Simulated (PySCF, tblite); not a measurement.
Isomers of C5H10O2Si2, one GFN2-xTB conformer each. Single-point energies are computed at PBE0/pcSseg-1 (PySCF, gas phase, no added dispersion term), electronic only.

| SMILES | GFN2-xTB relative energy (kcal/mol) |
| --- | --- |
| CC(=O)O[C@H]1C=C[SiH2][SiH2]1 | 21.1 |
| C=CO/C([SiH3])=C(/[SiH3])C=O | 48.3 |
| CC[Si@H]1C(=O)C=C1O[SiH3] | 11.3 |
| C#CC(=O)O[Si@@H](C)C[SiH3] | 19.7 |
| C=C(C)[Si@@H]1C[SiH2]C(=O)O1 | 0.0 |

Conformers: `[CH3:1][C:2](=[O:3])[O:4][C@H:5]1[CH:6]=[CH:7][SiH2:8][SiH2:9]1` with C1–C2–O4–C5 180°, C2–O4–C5–C6 -159°, O4–C5–C6–C7 148°, C6–C7–Si8–Si9 -11°, C7–Si8–Si9–C5 16°, O4–C5–Si9–Si8 -145°; `[CH2:1]=[CH:2][O:3]/[C:4]([SiH3:5])=[C:6](/[SiH3:7])[CH:8]=[O:9]` with C1–C2–O3–C4 160°, C2–O3–C4–Si5 155°, C4–C6–C8–O9 169°; `[CH3:1][CH2:2][Si@H:3]1[C:4](=[O:5])[CH:6]=[C:7]1[O:8][SiH3:9]` with C1–C2–Si3–C4 -153°, C6–C7–O8–Si9 1°; `[CH:1]#[C:2][C:3](=[O:4])[O:5][Si@@H:6]([CH3:7])[CH2:8][SiH3:9]` with C2–C3–O5–Si6 180°, C3–O5–Si6–C7 65°, O5–Si6–C8–Si9 53°; `[CH2:1]=[C:2]([CH3:3])[Si@@H:4]1[CH2:5][SiH2:6][C:7](=[O:8])[O:9]1` with C1–C2–Si4–C5 103°.

Question: What does PBE0/pcSseg-1 give for the same structures?

Answer: 
| SMILES | PBE0/pcSseg-1 E (Eh) | PBE0/pcSseg-1 (kcal/mol) | GFN2-xTB (kcal/mol) | point group |
| --- | --- | --- | --- | --- |
| C=C(C)[Si@@H]1C[SiH2]C(=O)O1 | -925.32445 | 0.0 | 0.0 | C1 |
| C#CC(=O)O[Si@@H](C)C[SiH3] | -925.27417 | 31.6 | 19.7 | C1 |
| CC(=O)O[C@H]1C=C[SiH2][SiH2]1 | -925.27374 | 31.8 | 21.1 | C1 |
| CC[Si@H]1C(=O)C=C1O[SiH3] | -925.26428 | 37.8 | 11.3 | C1 |
| C=CO/C([SiH3])=C(/[SiH3])C=O | -925.19373 | 82.0 | 48.3 | C1 |

Both levels put the same isomer lowest; measured from each level's own lowest isomer, the values differ by up to 33.7 kcal/mol (C=CO/C([SiH3])=C(/[SiH3])C=O: 48.3 against 82.0). As drawn, the lowest has a C(=O)–O unit and an Si–O bond, which the highest lacks. Neighbours under 2.5 kcal/mol apart (C#CC(=O)O[Si@@H](C)C[SiH3] and CC(=O)O[C@H]1C=C[SiH2][SiH2]1) can change places with a better method, another conformer or zero-point energy.

Question: Which frontier levels, dipoles and rotational constants go with these structures?

Answer: 
```csv
SMILES,"HOMO (eV, PBE0/pcSseg-1)",LUMO (eV),dipole (D),"A, B, C (MHz)"
C=C(C)[Si@@H]1C[SiH2]C(=O)O1,-7.37,-0.56,4.83,"2089, 789.8, 659.9"
C#CC(=O)O[Si@@H](C)C[SiH3],-8.31,-1.44,2.10,"1427, 759.2, 537.0"
CC(=O)O[C@H]1C=C[SiH2][SiH2]1,-7.34,-0.40,2.23,"2712, 734.7, 606.2"
CC[Si@H]1C(=O)C=C1O[SiH3],-6.30,-1.06,4.11,"1352, 798.3, 531.8"
C=CO/C([SiH3])=C(/[SiH3])C=O,-7.21,-2.08,2.89,"1259, 957.1, 560.9"
```

Question: What happens when harmonic zero-point energies from GFN2-xTB frequencies are added?

Answer: 
```csv
SMILES,ZPE (kcal/mol),electronic (kcal/mol),with ZPE (kcal/mol)
C=C(C)[Si@@H]1C[SiH2]C(=O)O1,84.3,0.0,0.0
C#CC(=O)O[Si@@H](C)C[SiH3],80.3,31.6,27.6
CC(=O)O[C@H]1C=C[SiH2][SiH2]1,83.0,31.8,30.6
CC[Si@H]1C(=O)C=C1O[SiH3],82.9,37.8,36.3
C=CO/C([SiH3])=C(/[SiH3])C=O,77.9,82.0,75.6
```

The zero-point energies span 6.4 kcal/mol. The order is unchanged.

Wall time of the runs with 19 atoms in the input: PBE0/pcSseg-1 NMR shielding in PySCF (5 runs), 45 s to 2.1 min each. They ran on one thread of various Arm Neoverse and Intel Xeon processors. Each time covers all that its run computed. The hosts were shared, so the times are rough.
